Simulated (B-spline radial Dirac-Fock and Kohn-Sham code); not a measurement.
**How the binding energies of No⁶³⁺ add up**

System: No⁶³⁺ in the configuration 1s2 2s2 2p6 3s2 3p6 3d10 4s2 4p6 4d3; nuclear rms radius 5.8989 fm (A = 259).

The computed values come from a B-spline atomic structure program: ΔSCF Dirac-Fock with Breit, self-energy and vacuum polarisation, finite nucleus, configuration average. Electron correlation is not included. Energies are counted from the vacuum level.

All terms are in eV, carry their sign (relaxation lowers the binding energy) and add up to the binding energy; ⟨r⟩ is the mean radius of the orbital in the initial state.

```csv
subshell,−ε (Koopmans),relaxation,Breit,self-energy,vacuum polarisation,binding energy,⟨r⟩ (bohr)
1s,154182.2,-74.25,-697.13,-527.47,155.27,153038.6,0.012
2s,33241.0,-29.45,-93.65,-93.32,27.05,33051.6,0.048
2p1/2,32281.8,-35.75,-153.18,-13.77,4.70,32083.8,0.038
2p3/2,25780.9,-27.80,-75.08,-8.78,-0.74,25668.5,0.050
3s,11407.3,-7.50,-21.17,-22.51,6.62,11362.7,0.124
3p1/2,10978.1,-8.72,-34.07,-4.00,1.29,10932.6,0.115
3p3/2,9380.2,-6.48,-16.26,-2.61,-0.23,9354.6,0.135
3d3/2,8737.0,-8.75,-14.83,1.19,-0.27,8714.4,0.116
3d5/2,8434.4,-7.91,-10.17,0.47,-0.24,8416.5,0.121
4s,5347.0,-1.14,-7.04,-7.42,2.19,5333.6,0.250
4p1/2,5141.5,-1.32,-10.98,-1.30,0.44,5128.3,0.245
4p3/2,4606.7,-0.97,-5.17,-0.89,-0.08,4599.6,0.274
4d,4266.1,-1.07,-3.55,0.22,-0.08,4261.7,0.268
```

For the deepest level, K (1s), the Breit terms make up -0.456 % of the binding energy, QED -0.243 % and orbital relaxation -0.049 %.

Spin-orbit splittings: 2p 6415.3 eV, 3p 1578.0 eV, 3d 297.8 eV, 4p 528.7 eV.

Going to the tabulated ground configuration of the next ion removes an electron from N4,5 (4d), computed at 4261.7 eV. NIST lists 4320 ± 19 eV as the ionisation energy of this species (theoretical), +58.35 eV from the computed value. Where a p, d or f shell is open in either ion the computed value averages over both j values and all terms, while the table refers to the lowest levels; that difference holds spin-orbit splitting (largest in heavy or highly charged ions), term energies where several electrons share open shells, and correlation, and it can reach 10 % or more.
